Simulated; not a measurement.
Q: The mean radii <r> (bohr) of the occupied orbitals of an atom or ion are listed with their occupations. All-electron calculation, Dirac Kohn-Sham, BLYP, spin-unpolarised, spherical densities, point nucleus. Program: a radial shooting solver on a logarithmic mesh with Libxc functionals.

| orbital | occ. | <r> |
|---|---|---|
| 1s1/2 | 2 | 0.01157 |
| 2s1/2 | 2 | 0.04770 |
| 2p1/2 | 2 | 0.03802 |
| 2p3/2 | 4 | 0.04974 |
| 3s1/2 | 2 | 0.1251 |
| 3p1/2 | 2 | 0.1168 |
| 3p3/2 | 4 | 0.1377 |
| 3d3/2 | 4 | 0.1180 |
| 3d5/2 | 6 | 0.1240 |
| 4s1/2 | 2 | 0.2695 |
| 4p1/2 | 2 | 0.2665 |
| 4p3/2 | 4 | 0.3061 |
| 4d3/2 | 4 | 0.2992 |
| 4d5/2 | 6 | 0.3103 |
| 4f5/2 | 6 | 0.2921 |
| 4f7/2 | 8 | 0.2974 |
| 5s1/2 | 2 | 0.5451 |
| 5p1/2 | 2 | 0.5607 |
| 5p3/2 | 4 | 0.6434 |
| 5d3/2 | 4 | 0.6996 |
| 5d5/2 | 6 | 0.7274 |
| 6s1/2 | 2 | 1.195 |
| 6p1/2 | 2 | 1.327 |
| 6p3/2 | 4 | 1.606 |
| 5f5/2 | 5.57143 | 1.002 |
| 5f7/2 | 7.42857 | 1.037 |
| 7s1/2 | 2 | 3.218 |

Name the element and its charge. Open shells, if any, are shared by 2j + 1.

A: Z = 102, nobelium, charge +1: No+ in [Rn] 5f13 7s2. The 1s radius gives Z: for a bare nucleus <r> = (2 gamma + 1)/(2Z) with gamma = sqrt(1 - (Z/c)^2), 0.01145 bohr for Z = 102, and screening makes it slightly larger (0.01157 here). The occupations add up to 101, and the charge is Z minus that.

Timing: the calculation behind this took 0.23 s (wall time) on one thread (processor not recorded).
